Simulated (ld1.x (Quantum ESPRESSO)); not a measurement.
Results of a calculation; reference values are marked as such.
# Pseudopotentials across the periodic table

Generated with ld1.x 7.5 (TM, RRKJ, ultrasoft, PAW), atompaw 4.2 or ONCVPSP 4.0.1. The cutoff is in Ry: for ld1.x and atompaw files where the sum of valence levels is converged to 10 mRy in a Bessel basis, for ONCV files where the hardest occupied wave has 1 mHa per electron of residual kinetic energy. The error is the largest all-electron minus pseudo excitation energy over each file’s own test configurations (ionisations up to +4, promotions, holes and added fractions of an electron), all of which were solved. The labels leave out finer settings (local radius, basis sizes, second energies), which also bear on the numbers. Spin-polarised tests are not counted. The rows are a selection from randomly drawn settings: files with unsolved tests, undetermined cutoffs or missed reference levels are left out.

A true bound ghost makes a file unfit for plane-wave use even where its test errors are small: the radial tests pick states by their node count and pass the ghost by.

| element | potential | cutoff (Ry) | largest error (meV) | bound ghosts |
| --- | --- | --- | --- | --- |
| B | PAW, PBE, non-relativistic, rc 1.75/2.85 (sp), local smoothed, core correction yes, reference 2s2 2p1 | 6 | -5.0 | none |
| O | RRKJ, PBEsol, scalar-relativistic, rc 0.65/1.25 (sp), local s, core correction yes, reference 2s2 2p4 | 140 | +422 | none |
| O | TM, revPBE, non-relativistic, rc 0.85/1.30/1.35 (spd), local s, core correction no, reference 2s2 2p2.5 | 110 | +210 | none |
| V | TM, LDA (PZ), scalar-relativistic, rc 2.00/3.85/2.25/3.95 (spdf), local s, core correction yes, reference 3d3 4s1.5 4p0.5 | 50 | -165 | none |
| Ge | PAW, PBE, scalar-relativistic, rc 1.75/1.85/1.00 (spd), local smoothed, core correction yes, reference 3d10 4s2 4p2 | 160 | -32 | none |
| Mo | ultrasoft, PBE, scalar-relativistic, rc 1.95/1.90/2.25 (spd), local smoothed, core correction yes, reference 4s2 4p6 4d5 5s1 5p0 | 25 | -32 | none |
| Re | TM, PBEsol, scalar-relativistic, rc 2.10/3.25/1.85 (spd), local p, core correction no, reference 5d5 6s1.5 6p0 | 35 | -502 | none |
| Po | RRKJ, LDA (PZ), scalar-relativistic, rc 1.60/2.25 (sp), local p, core correction no, reference 6s2 6p2 | 35 | +142 | none |

(1) Fill in the row for Ge: RRKJ, LDA (PZ), scalar-relativistic, rc 1.50/1.85/1.80 (spd), local smoothed, core correction yes, reference 4s2 4p2.

Results:

(1) cutoff 30 Ry, largest error -241 meV, bound ghosts: d.

Cost: 9 timed runs behind this needed 1.1 to 7.1 s of wall time each (median 2.2 s), on one thread (processor not recorded).
